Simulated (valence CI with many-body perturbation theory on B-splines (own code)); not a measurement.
Questions on Pa⁵²⁺

Level of theory: valence CI with perturbative core correlation (CI+MBPT): three valence electrons over a frozen Dirac-Fock core [Kr], radial functions for each j: 7 s, 7 p, 8 d, 6 f, 4 g, 1 h, with the one-electron correlation potential Σ1, the two-electron term Σ2, the three-electron term Σ3, Breit, model QED; selected CI, second order for the rest, scaled by the run's own slope (own B-spline code, finite nucleus).

The last digits are not significant, and no measured levels were compared; by estimate large intervals hold to a few tenths of a per cent, small ones and those within an open d or f shell to about a per cent. The list stops below the first excitations out of the core.

Levels are named by their leading jj configuration (3d3/2^4 stands for four electrons in 3d with j = 3/2), which in mixed levels can hold well under half, so a name can repeat and another be missing.

Rates and lifetimes use the calculated energies. Strong lines usually hold to 10 to 20 %, long lifetimes can be off by a factor of two.

Q: What is the ground level?

A: (4d3/2^3) J=3/2, composition 41 % 4d3 2D + 41 % 4d3 4F + 12 % 4d3 2P, g = 0.746.

Q: How well does LS coupling describe the low levels?

A: Among the lowest 19 levels the leading LS term, summed over configurations, holds 57 % on average. For single configurations the figures are 57 % in LS and 99 % in jj coupling. Terms mix most in the J = 3/2 level at 434960 cm⁻¹, where the leading one holds 38 %.

Q: What is the ionisation energy?

A: 3042.2 eV; NIST lists 3040 ± 4 eV (theoretical).

The run behind this took 29 s on one thread of Intel Xeon at 2.3 GHz. The host was shared with other jobs.
